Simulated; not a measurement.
Consider the redistribution: `ClB(Br)Br` + `CB(N)O[SiH3]` → `CB(Cl)Br` + `NB(Br)O[SiH3]`.

Gas-phase electronic energies from the program, PBE0-D4/def2-TZVP geometries. CCSD(T)/CBS adds triple-zeta CCSD(T) − MP2 to the extrapolated MP2 energy (def2 sets, frozen cores). Functionals use def2-TZVPP. For Br outer-core shells are correlated without core-valence functions, which leaves a few kJ/mol of doubt a bond. Scalar relativity is left out up to krypton. One conformer a species, not always the lowest.

| level | ΔE (kcal/mol) |
| --- | --- |
| ωB97M-V | -7.1 |
| revPBE | -5.7 |

Problem. What does CCSD(T)/CBS give? (Best estimate.)

Solution. Computed: -6.6 kcal/mol. The listed levels differ from it by -0.5, 0.9 kcal/mol.

Largest T1 diagnostic among the species: 0.011.

From BLYP to BHLYP (50 % exact exchange), in def2-TZVPP and without D4, ΔE moves by −1.7 kcal/mol. In def2-TZVPP, CCSD(T) changes the Hartree–Fock value by +2.7 kcal/mol (the triples alone add +0.4 kcal/mol) and MP2 changes it by +2.9 kcal/mol. Leaving LDA and LC-ωPBE aside and taking each functional with its dispersion term where it has one, the values, not all of them listed here, spread over 2.1 kcal/mol, from BHLYP-D4 to revPBE-D4.

CCSD(T)/CBS has its own doubt, a few kJ/mol and more with outer-core shells, so smaller differences from it don't rank the levels.

Wall times of runs on species here (4 to 13 atoms): revPBE-D4/def2-TZVPP single point (4 runs), 0.9 to 3.1 s each; PBE0-D4/def2-TZVP vibrational analysis (4 runs), 16 s to 3.4 min each. They ran on 2 to 4 threads of Arm Neoverse V1 or Arm Neoverse V2 (where recorded). Some hosts were shared, so the times are rough. The program was a development build.
